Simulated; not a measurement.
Basis-set extrapolation for C$_{2}$H$_{7}$NSi$_{2}$, SMILES `N=C=C[SiH2][SiH3]` (PBE0-D4/def2-TZVP geometry, frozen core). Multiplicity 1, RHF reference.

```csv
,def2-TZVPP,def2-QZVPP
HF,-712.153333,-712.176916
MP2 correlation,-0.758530,-0.810376
CCSD(T) correlation,-0.849081,not run
```

Energies in hartree. Use E(X) = E(∞) + A·exp(−7.88·√X) for Hartree–Fock and E(X) = E(∞) + B·X^(−2.97) for correlation, with X = 3 and 4, and add CCSD(T) minus MP2 of the smaller set to the MP2 limit.

Question: What is the CCSD(T) energy at the basis-set limit?

Answer: HF limit: -712.176916 + (-0.023583) × 0.13774 = -712.18016. MP2 limit: -0.810376 + (-0.051846) × 0.74074 = -0.84878. Higher-order term: -0.849081 − (-0.758530) = -0.09055. Total: -713.11949 hartree, 307.4 kJ/mol below CCSD(T)/def2-TZVPP.

Wall times of runs on this molecule (12 atoms): PBE0-D4/def2-TZVPP single point, 1.9 s; PBE0-D4/def2-TZVP vibrational analysis, 99 s. They ran on 4 threads of Intel Xeon 6975P-C. The hosts were shared, and the program was a development build.
